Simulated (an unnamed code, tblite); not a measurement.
Cost and result up the ladder for C12H24O18Sn6 (started as a model of: [RSn(O)(O2CR')]6, R = Me, R' = H) (60 atoms). Total charge 0; singlet. Geometry: r2SCAN-D4/def2-SVP.

Cartesian coordinates in Å:
```
Sn 0.531 -1.624 -1.847
O -0.971 -1.858 -0.389
Sn -2.440 -0.525 0.326
O -1.613 1.391 0.041
Sn -0.205 2.116 -1.351
O 0.969 0.438 -1.846
O 1.613 -1.391 -0.042
Sn 0.206 -2.115 1.351
O -0.969 -0.438 1.846
Sn -0.531 1.624 1.846
O 0.971 1.858 0.389
Sn 2.440 0.525 -0.326
C -0.600 -1.798 -3.644
O 0.843 -3.789 -1.640
O 0.721 -4.112 0.598
C 0.890 -4.482 -0.592
O 2.460 -1.873 -2.865
O 3.814 -0.454 -1.733
C 3.559 -1.319 -2.609
C -3.873 -0.621 -1.249
O -3.286 -2.263 1.368
O -1.446 -3.313 2.168
C -2.683 -3.166 2.003
O -3.814 0.454 1.732
O -2.460 1.873 2.864
C -3.559 1.319 2.609
C -1.414 2.329 -3.093
O -0.721 4.113 -0.598
O -0.843 3.789 1.640
C -0.891 4.482 0.592
O 1.447 3.313 -2.168
O 3.286 2.262 -1.368
C 2.684 3.165 -2.003
C 1.415 -2.327 3.092
C 0.599 1.798 3.644
C 3.872 0.619 1.249
H -1.597 -1.361 -3.488
H -0.070 -1.268 -4.447
H -0.695 -2.865 -3.887
H 1.110 -5.563 -0.736
H 4.418 -1.633 -3.243
H -4.864 -0.435 -0.814
H -3.643 0.150 -1.999
H -3.835 -1.622 -1.699
H -3.330 -3.932 2.483
H -4.419 1.633 3.242
H -2.428 2.620 -2.787
H -0.966 3.113 -3.717
H -1.433 1.379 -3.644
H -1.110 5.563 0.737
H 3.331 3.932 -2.483
H 2.426 -2.628 2.787
H 1.443 -1.373 3.637
H 0.961 -3.103 3.724
H 1.601 1.376 3.485
H 0.679 2.864 3.897
H 0.077 1.254 4.444
H 4.863 0.422 0.817
H 3.843 1.624 1.692
H 3.636 -0.144 2.004
```

The unnamed code on 4 threads of AMD EPYC 7R13 on a shared host and a share (37 GiB) of an NVIDIA H100 80GB HBM3; xTB runs through tblite. Times are rough, summed over both states, and most runs start from the orbitals of an earlier one. PBE0-D4/def2-SVP serves as the yardstick here, not as an exact answer. The other state is a doublet.

In the def2 sets Sn takes a core potential; there is no spin–orbit coupling. The xTB rows come from tblite. Single mean-field runs in def2-SVP are fitted with def2-universal-jkfit. HOMO above LUMO, or a gap near zero within one spin, warns that the state may not be the lowest or that an electron is smeared out.

Raw xTB energies of ions are shifted by several eV.

```
                             level  functions  wall time  vertical IE (eV)  difference from PBE0-D4/def2-SVP (eV)                                     remarks
                          GFN1-xTB        222          –             13.40                                   4.58                                           –
                          GFN2-xTB        198          –             12.66                                   3.84                                           –
                   PBE-D4/def2-SVP        696       19 s              7.89                                  -0.93  gap within one spin near zero (+1 doublet)
LDA (SPW92)/def2-SVP (with forces)        696       21 s              7.98                                  -0.84  gap within one spin near zero (+1 doublet)
    PBE0-D4/def2-SVP (with forces)        696       36 s              8.82                                   0.00                                           –
```
